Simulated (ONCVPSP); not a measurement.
**thorium (Th): ONCV pseudisation with Wu-Cohen, scalar-relativistic reference atom.**

ONCVPSP 4.0.1 input, shortened (lines: element, Z, core and valence counts, functional; n l f; lmax; l rc ep ncon nbas qcut; lloc lpopt rc5 dvloc0; l nproj debl; icmod fcfact rcfact), Wu-Cohen, scalar-relativistic:

```
  Th 90.00   13    5  -118130      upf
    1    0    2.00
    2    0    2.00
    2    1    6.00
    3    0    2.00
    3    1    6.00
    3    2   10.00
    4    0    2.00
    4    1    6.00
    4    2   10.00
    4    3   14.00
    5    0    2.00
    5    1    6.00
    5    2   10.00
    6    0    2.00
    6    1    6.00
    6    2    2.00
    7    0    1.50
    7    1    0.50
    3
    0    2.25    0.00    4    8    4.50
    1    3.30    0.00    4    7    4.40
    2    4.00    0.00    3    8    4.50
    3    3.45    0.22    5    9    3.70
    4    1    1.75   -1.00
    0    2    2.80
    1    2    1.60
    2    2    1.30
    3    2    2.70
    3    1.75    1.15
```

In the f channel the program set the typed energies aside and used -0.164, 2.536 Ha.

All-electron outer shells of the reference configuration (Wu-Cohen, scalar-relativistic, ld1.x):

| shell | level (eV) | outermost node (bohr) | outermost maximum (bohr) |
| --- | --- | --- | --- |
| 5d | -91.53 | 0.44 | 0.83 |
| 6s | -46.61 | 0.81 | 1.40 |
| 6p | -24.00 | 0.92 | 1.67 |
| 7s | -4.88 | 1.82 | 3.49 |
| 6d | -3.63 | 1.13 | 2.43 |
| 7p | -1.54 | 2.26 | 4.77 |

Results:

```json
{
  "Cutoffs needed": "8.7 Ha and 13 Ha (the cutoffs (Ha) at which the residual kinetic energy of the hardest occupied pseudo-wave falls to 1 and 0.1 mHa per electron) The cutoffs count occupied waves only; projector 2 of the f channel, the hardest unoccupied one, needs 36 Ha at the loose tolerance.",
  "Ghost test": "no bound ghost flagged but for a GHOST(-) flag that falls on a real empty level of the atom; GHOST(+) flagged for s at 57.9 eV",
  "Largest excitation error": "-12 meV (all-electron minus pseudo) for 6s2 6p6 6d2 7s0 7p0, out of 4 test configurations",
  "rms error of d²Exc/dni dnj": "3.41 mHa without and 2.14 mHa with the model core"
}
```

Generation and tests took about 8.5 s on one core of a shared server CPU.
